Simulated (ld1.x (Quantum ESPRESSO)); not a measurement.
mendelevium (Md) TM semilocal: all-electron and pseudo phase curves

mendelevium, norm-conserving Troullier–Martins (semilocal form), made with ld1.x (Quantum ESPRESSO) 7.5 (PBE, scalar-relativistic). Core [Xe] 4f14 5d10, reference 5f12 6s2 6p6 6d1 7s2 7p0. Waves: 6s (bound): rc 1.35 bohr; 6p (bound): rc 2.65 bohr; 5f (bound): rc 1.15 bohr; 6d (bound): rc 2.50 bohr. Local part: the d channel. Core correction: Bessel-smoothed model core inside 1.20 bohr.

Occupied shells without a wave of their own: 7s. They enter only through the test configuration that unscreens the potential, and ld1.x also counts them in the model core charge.

The phase is arctan(r·u′/u) with u = r·R(r), unwrapped; energies in Ry, scanned from -7 to 5 Ry. A pole is an energy at which the radial function vanishes at the test radius. The pseudo phase is shifted by a multiple of π to meet the all-electron one at the reference energy, and phase errors are pseudo minus all-electron; the curves can meet again beyond the range given. Levels narrower than the energy grid can be missing from the lists of poles.

| channel | radius (bohr) | reference energy (Ry) | poles, all-electron | poles, pseudo | unbroken range about the reference energy with phases within 0.05 rad | phase error 1 Ry above the reference energy (rad) |
| --- | --- | --- | --- | --- | --- | --- |
| s | 2.90 | -4.89 | -4.87, 1.96 | -4.87, 1.85 | below -0.4 | -0.000 |
| p | 2.90 | -2.11 | -1.97, 4.02 | -1.97, 3.03 | below -0.2 | -0.010 |
| d | 2.90 | -0.11 | 0.82 | 0.82 | below 2.6 | -0.002 |
| f | 2.90 | -0.76 | -0.73, 3.95 | -0.73, 3.96 | the whole range | +0.000 |

ld1.x takes every shell without a wave as core, so the model core holds the 7s electrons as well and exchange and correlation see them twice. This cancels in the reference configuration, but the file is broken for other ones, and its errors say nothing about a proper core correction.

Phases in the f channel:

```
E (Ry)  all-electron  pseudo
 -7.00         1.446   1.446
 -6.48         1.442   1.442
 -5.96         1.437   1.437
 -5.44         1.431   1.431
 -4.92         1.425   1.425
 -4.40         1.418   1.418
 -3.88         1.409   1.409
 -3.36         1.399   1.399
 -2.84         1.386   1.386
 -2.32         1.370   1.370
 -1.80         1.348   1.348
 -1.28         1.310   1.310
 -0.76        -1.344  -1.343
 -0.24        -1.846  -1.846
  0.28        -1.933  -1.933
  0.80        -2.081  -2.081
  1.32        -2.473  -2.471
  1.84        -3.600  -3.595
  2.36        -4.310  -4.308
  2.88        -4.536  -4.534
  3.40        -4.642  -4.641
  3.92        -4.709  -4.708
  4.44        -4.763  -4.761
  4.96        -4.816  -4.814
```

Cost: the run behind this took 3.1 s of wall time on one thread (processor not recorded).
